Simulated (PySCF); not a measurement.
Screening by computed properties: pick the candidate that meets the target.

Each SMILES stands for a single optimised conformer of the isolated species, non-relativistic unless stated; the electronic structure was computed with PySCF and density fitting.

The conformers computed, where there is a choice (atom-mapped SMILES and torsion angles):
- `[CH3:1][CH2:2][CH2:3][Se@@:4]([CH3:5])=[O:6]`: C1–C2–C3–Se4 -70°, C2–C3–Se4–C5 -156°
- `[SiH3:1][S:2][c:3]1[cH:4][cH:5][cH:6][s:7]1`: Si1–S2–C3–C4 -177°
- `[SiH3:1][O:2][SiH2:3][O:4][SiH3:5]`: Si1–O2–Si3–O4 12°, O2–Si3–O4–Si5 9°

Question: Wanted: lowest triplet excitation (Tamm–Dancoff) below 4.4 eV (TDA wB97X-D/def2-SVPD) and HOMO energy above -8.2 eV (wB97X-D/def2-SVPD), at PBE0-D3(BJ)/def2-SVP geometries. Which candidate meets both?
A. `CCC[Se@@](C)=O`
B. `C1=CC2C=CC12`
C. `s1cccc1S[SiH3]`
D. `[SiH3]O[SiH2]O[SiH3]`

Answer: C. Computed values:
```csv
species,lowest triplet excitation (Tamm–Dancoff),HOMO energy
s1cccc1S[SiH3],3.46 eV,-7.97 eV
C1=CC2C=CC12,4.08 eV,-8.92 eV
CCC[Se@@](C)=O,4.76 eV,-8.47 eV
[SiH3]O[SiH2]O[SiH3],7.18 eV,-10.31 eV
```

Question: Wanted: dipole moment between 0.3 D and 3 D (wB97X-D/def2-SVPD) and vertical ionisation energy above 8.3 eV (ΔSCF wB97X-D/def2-SVPD), at PBE0-D3(BJ)/def2-SVP geometries. Which candidate meets both?
A. `C1=CC2C=CC12`
B. `CCC[Se@@](C)=O`
C. `[SiH3]O[SiH2]O[SiH3]`
D. `s1cccc1S[SiH3]`

Answer: C. Computed values:
| species | dipole moment | vertical ionisation energy |
| --- | --- | --- |
| C1=CC2C=CC12 | 0.04 D | 9.22 eV |
| [SiH3]O[SiH2]O[SiH3] | 0.50 D | 10.56 eV |
| s1cccc1S[SiH3] | 0.93 D | 8.04 eV |
| CCC[Se@@](C)=O | 4.41 D | 8.61 eV |

Question: Wanted: static isotropic polarisability below 80 au (wB97X-D/def2-SVPD) and HOMO–LUMO gap above 10.2 eV (wB97X-D/def2-SVPD), at PBE0-D3(BJ)/def2-SVP geometries. Which candidate meets both?
A. `C1=CC2C=CC12`
B. `C=C1C=CC1=C`
C. `C(CC)[Se@](=O)C`
D. `[SiH3]Sc1cccs1`

Answer: A. Computed values:
| species | static isotropic polarisability | HOMO–LUMO gap |
| --- | --- | --- |
| C1=CC2C=CC12 | 62.2 au | 10.36 eV |
| C=C1C=CC1=C | 75.3 au | 9.22 eV |
| C(CC)[Se@](=O)C | 82.7 au | 10.10 eV |
| [SiH3]Sc1cccs1 | 112.4 au | 8.98 eV |

Question: Wanted: smallest rotational constant below 2 GHz (PBE0-D3(BJ)/def2-SVP) and lowest singlet excitation above 5.6 eV (TDDFT wB97X-D/def2-SVPD), at PBE0-D3(BJ)/def2-SVP geometries. Which candidate meets both?
A. `C1=CC2C=CC12`
B. `[SiH3]Sc1cccs1`
C. `[SiH3]O[SiH2]O[SiH3]`
D. `CCC[Se@@](C)=O`
E. `C=C1C=CC1=C`

Answer: C. Computed values:
```csv
species,smallest rotational constant,lowest singlet excitation
[SiH3]Sc1cccs1,0.800 GHz,4.83 eV
[SiH3]O[SiH2]O[SiH3],1.051 GHz,7.42 eV
CCC[Se@@](C)=O,1.383 GHz,5.40 eV
C=C1C=CC1=C,2.418 GHz,5.08 eV
C1=CC2C=CC12,3.499 GHz,5.77 eV
```

Wall-clock times with 12 to 16 atoms in the input: PBE0-D3(BJ)/def2-SVP geometry optimisation (5 runs), 33 to 85 s each; TDDFT wB97X-D/def2-SVPD (5 runs), 66 s to 2.4 min each. They ran on one thread (processor not recorded). The times give a sense of scale, and aren't a controlled comparison.
